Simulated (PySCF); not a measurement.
## A small calculation by hand: entropy of an ideal gas

B(H)3(NH3) (BH6N), SMILES B.N (of its parts, which are bonded in the computed structure), neutral, multiplicity 1.

Coordinates come from a r2SCAN-D4/def2-TZVP optimisation.

PySCF with r2SCAN-D4/def2-TZVP gives the harmonic wavenumbers 278, 651, 651, 670, 1070, 1070, 1182, 1182, 1187, 1318, 1666, 1666, 2431, 2492, 2493, 3447, 3555, 3555 cm⁻¹ and the rotational temperatures 3.5379, 0.8578, 0.8578 K. The molar mass is 30.86 g/mol, the symmetry number 3, the spin multiplicity 1.

### Question
Work out the entropy at 298.15 K and 1 atm in the rigid-rotor, harmonic-oscillator model.

### Answer

Translation (Sackur–Tetrode at 1 atm): S = R[1.5 ln M + 2.5 ln T − 1.16487] = 151.5 J/(mol K).
Rotation: q = (√π/σ) T^1.5/√(θA θB θC) = 1890, S = R[ln q + 3/2] = 75.2 J/(mol K).
Vibration: with u = 1.4388 ν/T, each mode gives R[u/(e^u − 1) − ln(1 − e^−u)]:
| ν (cm⁻¹) | modes | u | S (J/(mol K)) |
|---|---|---|---|
| 278 | 1 | 1.34 | 6.47 |
| 651 | 2 | 3.14 | 3.09 |
| 670 | 1 | 3.23 | 1.44 |
| 1070 | 2 | 5.16 | 0.59 |
| 1182 | 2 | 5.70 | 0.37 |
| 1187 | 1 | 5.73 | 0.18 |
| 1318 | 1 | 6.36 | 0.11 |
| 1666 | 2 | 8.04 | 0.05 |
The stiffer modes add less than 0.005 each. Sum 12.3 J/(mol K).
Spin: R ln 1 = 0.0 J/(mol K).
Total 239.0 J/(mol K); the program's own thermochemistry gives 239.0. Translation makes up 63 % and vibration 5 %. Anharmonicity, hindered rotation and orbital degeneracy are left out.
